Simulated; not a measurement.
The numbers below are computed, except where a source is named.
Task: These are the eigenvalues of the occupied orbitals of an atom or ion with whole-number occupations (eV). Level of theory: scalar-relativistic Kohn-Sham, SCAN, spin-polarised, spherical densities, finite nucleus; meta-GGA in the generalised Kohn-Sham scheme; Fermi nuclear charge, rms radius of each element as measured or else 0.836 A^(1/3) + 0.57 fm (a radial shooting solver on a logarithmic mesh with Libxc functionals).

| orbital | eigenvalue |
|---|---|
| 1s | -135833.3 |
| 2s | -31345.25 |
| 2p | -26898.80 |
| 3s | -12298.29 |
| 3p | -11024.38 |

Which element is it, and in what charge state? The configuration may be excited. Open shells, if any, are filled with parallel spins first.

Result: Z = 96, curium, charge +78: Cm78+ in [Ar]. The list shows which subshells hold electrons but not how many an open one holds; the 1s level, -4991.8 hartree, gives Z - s = 99.9 by -(Z - s)^2/2, which with screening and relativity narrows Z to a few neighbours, and the depths of the outer levels then fix element, charge and occupations together.

The calculation behind this took 0.11 s of wall time on one thread (processor not recorded).
